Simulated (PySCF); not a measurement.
This triplet is an excited state, 1.07 eV above the relaxed singlet at the level B3LYP-D3(BJ)/def2-TZVP (PySCF).

Level of theory: PBE-D3(BJ)/def2-TZVP // B3LYP-D3(BJ)/def2-TZVP run with PySCF.

```python
import json, numpy as np
from pyscf import gto, dft
from fastk import lowrank_exchange
atoms = """
C      1.688846    -0.427087     0.202676
C      1.220634     0.784884    -0.164097
Si    -0.546619     1.216265    -0.294165
C     -1.829306    -0.115067     0.109901
H      2.752283    -0.628233     0.265069
H      1.030950    -1.251680     0.451567
H      1.939114     1.564887    -0.399677
H     -1.721057    -0.961701    -0.572070
H     -2.839411     0.281383     0.009693
H     -1.695432    -0.463650     1.136717
"""
def scf(charge, spin, dm0=None):
    mol = gto.M(atom=atoms, basis='def2-tzvp', ecp={}, charge=charge, spin=spin, verbose=4, max_memory=2520)
    mf = dft.KS(mol, xc='pbe').density_fit(auxbasis="def2-universal-jkfit")
    mf.disp = 'd3bj'
    mf.grids.level = 3
    mf.conv_tol = 1e-8
    mf.max_cycle = 60
    mf.kernel(dm0)
    if not mf.converged:
        mf = mf.newton().run(mf.mo_coeff, mf.mo_occ).undo_soscf()
    return mf
mf = scf(0, 2)
lowrank_exchange(mf)  # same exchange matrices as the stock routine, built faster for response steps
mo, _, stable, _ = mf.stability(return_status=True)
if not stable:
    mf.kernel(mf.make_rdm1(mo, mf.mo_occ))
e, occ = np.ravel(mf.mo_energy), np.ravel(mf.mo_occ)
ev = 27.211386245988
occupied, empty = np.sort(e[occ > 0]) * ev, np.sort(e[occ == 0]) * ev
print("highest occupied levels (eV):", np.round(occupied[-6:], 3))
print("lowest empty levels (eV):", np.round(empty[:6], 3))
res = dict(converged=bool(mf.converged), energy=mf.e_tot, dispersion=float(mf.get_dispersion()) if mf.do_disp() else 0.0, nlc=bool(mf.do_nlc()), nao=mf.mol.nao, cycles=mf.cycles,
           occupied=occupied[-8:].tolist(), empty=empty[:8].tolist(), dipole=mf.dip_moment().tolist(), s2=float(mf.spin_square()[0]),
           mulliken=mf.mulliken_pop(verbose=3)[1].tolist(), meta_lowdin=mf.mulliken_meta(verbose=3)[1].tolist())
res["spin_pop"] = mf.mulliken_spin_pop(verbose=3)[1].tolist()
json.dump(res, open("result.json", "w"))
```

Output (fastk is a local helper that only speeds up exchange builds; the second block of atomic charges is the meta-Löwdin one):

```
nuclear repulsion = 137.690788372753
number of shells = 70
number of NR pGTOs = 249
number of NR cGTOs = 166
basis = def2-tzvp
ecp = {}

******** <class 'pyscf.df.df_jk.DFUKS'> ********
method = DFUKS
initial guess = minao
damping factor = 0
level_shift factor = 0
DIIS = <class 'pyscf.scf.diis.CDIIS'>
diis_start_cycle = 1
diis_space = 8
diis_damp = 0
SCF conv_tol = 1e-08
SCF conv_tol_grad = None
SCF max_cycles = 60
direct_scf = False
number electrons alpha = 20  beta = 18
XC library pyscf.dft.libxc version 7.1.2
    S. Lehtola, C. Steigemann, M. J. T. Oliveira, and M. A. L. Marques,  SoftwareX 7, 1–5 (2018)
XC functionals = pbe
    J. P. Perdew, K. Burke, and M. Ernzerhof,  Phys. Rev. Lett. 77, 3865 (1996)
    J. P. Perdew, K. Burke, and M. Ernzerhof,  Phys. Rev. Lett. 78, 1396 (1997)
    J. P. Perdew, K. Burke, and M. Ernzerhof,  Phys. Rev. Lett. 77, 3865 (1996)
    J. P. Perdew, K. Burke, and M. Ernzerhof,  Phys. Rev. Lett. 78, 1396 (1997)
radial grids:
    Treutler-Ahlrichs [JCP 102, 346 (1995); DOI:10.1063/1.469408] (M4) radial grids

becke partition: Becke, JCP 88, 2547 (1988); DOI:10.1063/1.454033
grids dens level: 3
symmetrized grids: False
small_rho_cutoff = 0
tot grids = 120384
Calc dispersion correction with DFTD3.
Parameters: xc=pbe, version=d3bj, atm=False
init E= -407.130231474828
  alpha nocc = 20  HOMO = -0.159531210013942  LUMO = -0.0746779109150246
  beta  nocc = 18  HOMO = -0.336306620595374  LUMO = -0.208635734301996

WARN: HOMO -0.159531210013942 >= LUMO -0.208635734301996

cycle= 1 E= -406.907308343947  delta_E= 0.223  |g|= 0.501  |ddm|= 1.73
  alpha nocc = 20  HOMO = -0.0816813496686528  LUMO = 0.0291129946272655
  beta  nocc = 18  HOMO = -0.137694729848559  LUMO = -0.13369081531035

WARN: HOMO -0.0816813496686528 >= LUMO -0.13369081531035

cycle= 2 E= -406.128977581115  delta_E= 0.778  |g|= 1.16  |ddm|= 1.38
  alpha nocc = 20  HOMO = -0.127174917186686  LUMO = 0.00102095629215441
  beta  nocc = 18  HOMO = -0.251918997122952  LUMO = -0.117070219590307
  HOMO = -0.127174917187  LUMO = -0.11707021959  gap/eV = 0.27496
cycle= 3 E= -407.025768810437  delta_E= -0.897  |g|= 0.205  |ddm|= 1.16
  alpha nocc = 20  HOMO = -0.140046809963287  LUMO = 0.000925154299109206
  beta  nocc = 18  HOMO = -0.237154735280164  LUMO = -0.146989315935489

WARN: HOMO -0.140046809963287 >= LUMO -0.146989315935489

cycle= 4 E= -407.047121613196  delta_E= -0.0214  |g|= 0.122  |ddm|= 0.341
  alpha nocc = 20  HOMO = -0.144400212668327  LUMO = -0.0035649450318587
  beta  nocc = 18  HOMO = -0.246300776047153  LUMO = -0.140922592887105
  HOMO = -0.144400212668  LUMO = -0.140922592887  gap/eV = 0.09463
cycle= 5 E= -407.05584122313  delta_E= -0.00872  |g|= 0.0376  |ddm|= 0.0993
  alpha nocc = 20  HOMO = -0.141998264675049  LUMO = -0.00403177800699039
  beta  nocc = 18  HOMO = -0.249311640841402  LUMO = -0.136820942284029
  HOMO = -0.141998264675  LUMO = -0.136820942284  gap/eV = 0.14088
cycle= 6 E= -407.056519959984  delta_E= -0.000679  |g|= 0.0181  |ddm|= 0.0358
  alpha nocc = 20  HOMO = -0.14118873561037  LUMO = -0.00315327802428311
  beta  nocc = 18  HOMO = -0.249100067014865  LUMO = -0.134142817056009
  HOMO = -0.14118873561  LUMO = -0.134142817056  gap/eV = 0.19173
cycle= 7 E= -407.056707109103  delta_E= -0.000187  |g|= 0.00579  |ddm|= 0.019
  alpha nocc = 20  HOMO = -0.142089376314633  LUMO = -0.00388626460804558
  beta  nocc = 18  HOMO = -0.250444424743684  LUMO = -0.134633041253753
  HOMO = -0.142089376315  LUMO = -0.134633041254  gap/eV = 0.20290
cycle= 8 E= -407.056730169587  delta_E= -2.31e-05  |g|= 0.00165  |ddm|= 0.00808
  alpha nocc = 20  HOMO = -0.141974561073951  LUMO = -0.00372080708061542
  beta  nocc = 18  HOMO = -0.250286735727851  LUMO = -0.134389781961499
  HOMO = -0.141974561074  LUMO = -0.134389781961  gap/eV = 0.20639
cycle= 9 E= -407.056731868827  delta_E= -1.7e-06  |g|= 0.000447  |ddm|= 0.00199
  alpha nocc = 20  HOMO = -0.142027583869286  LUMO = -0.00373295461259855
  beta  nocc = 18  HOMO = -0.250242645397247  LUMO = -0.134464269600038
  HOMO = -0.142027583869  LUMO = -0.1344642696  gap/eV = 0.20581
cycle= 10 E= -407.056732053075  delta_E= -1.84e-07  |g|= 0.000176  |ddm|= 0.000698
  alpha nocc = 20  HOMO = -0.142016357662879  LUMO = -0.00372435640654784
  beta  nocc = 18  HOMO = -0.250233594915837  LUMO = -0.134453034262052
  HOMO = -0.142016357663  LUMO = -0.134453034262  gap/eV = 0.20581
cycle= 11 E= -407.056732087405  delta_E= -3.43e-08  |g|= 6.28e-05  |ddm|= 0.000313
  alpha nocc = 20  HOMO = -0.142026471782874  LUMO = -0.00373373913848297
  beta  nocc = 18  HOMO = -0.250249092738375  LUMO = -0.134456491403473
  HOMO = -0.142026471783  LUMO = -0.134456491403  gap/eV = 0.20599
cycle= 12 E= -407.056732091757  delta_E= -4.35e-09  |g|= 3.46e-05  |ddm|= 0.000129
  alpha nocc = 20  HOMO = -0.142023521868456  LUMO = -0.00372706000086001
  beta  nocc = 18  HOMO = -0.25023305918841  LUMO = -0.13445827323082
  HOMO = -0.142023521868  LUMO = -0.134458273231  gap/eV = 0.20586
Extra cycle  E= -407.056732090829  delta_E= 9.28e-10  |g|= 5.62e-05  |ddm|= 8.82e-05
converged SCF energy = -407.056732090829  <S^2> = 2.0086322  2S+1 = 3.0057493
uhf_internal: lowest eigs of H = [0.94389697 0.94798934 0.95242668]
<class 'pyscf.df.df_jk.DFUKS'> wavefunction is stable in the internal stability analysis
highest occupied levels (eV): [-7.745 -7.515 -7.171 -6.809 -5.635 -3.865]
lowest empty levels (eV): [-3.659 -2.354 -0.822 -0.101 -0.031  0.338]
Calc dispersion correction with DFTD3.
Parameters: xc=pbe, version=d3bj, atm=False
Dipole moment(X, Y, Z, Debye): -0.59641, -0.60515,  0.18493
 ** Mulliken atomic charges   ( Nelec_alpha | Nelec_beta ) **
charge of  0C =     -0.27053  (     3.30143      2.96911 )
charge of  1C =     -0.16665  (     3.06836      3.09829 )
charge of  2Si =      0.10633  (     7.74785      6.14582 )
charge of  3C =     -0.46117  (     3.26391      3.19726 )
charge of  4H =      0.11932  (     0.43986      0.44082 )
charge of  5H =      0.11580  (     0.43581      0.44839 )
charge of  6H =      0.11273  (     0.44451      0.44277 )
charge of  7H =      0.14801  (     0.43664      0.41535 )
charge of  8H =      0.14823  (     0.42487      0.42690 )
charge of  9H =      0.14795  (     0.43676      0.41529 )
 ** Mulliken pop alpha/beta on meta-lowdin orthogonal AOs **
 ** Mulliken atomic charges   ( Nelec_alpha | Nelec_beta ) **
charge of  0C =     -0.26823  (     3.29454      2.97369 )
charge of  1C =     -0.34036  (     3.15196      3.18839 )
charge of  2Si =      0.37140  (     7.61956      6.00904 )
charge of  3C =     -0.56862  (     3.31477      3.25385 )
charge of  4H =      0.12583  (     0.43803      0.43613 )
charge of  5H =      0.11464  (     0.44019      0.44517 )
charge of  6H =      0.13536  (     0.43171      0.43293 )
charge of  7H =      0.14169  (     0.44174      0.41657 )
charge of  8H =      0.14659  (     0.42565      0.42776 )
charge of  9H =      0.14169  (     0.44184      0.41647 )
 ** Mulliken Spin Density (per atom)  **
spin density of  0 C =      0.33232
spin density of  1 C =     -0.02994
spin density of  2 Si =      1.60203
spin density of  3 C =      0.06665
spin density of  4 H =     -0.00096
spin density of  5 H =     -0.01257
spin density of  6 H =      0.00174
spin density of  7 H =      0.02129
spin density of  8 H =     -0.00203
spin density of  9 H =      0.02147
```

Cost: roughly 3 core-minutes.
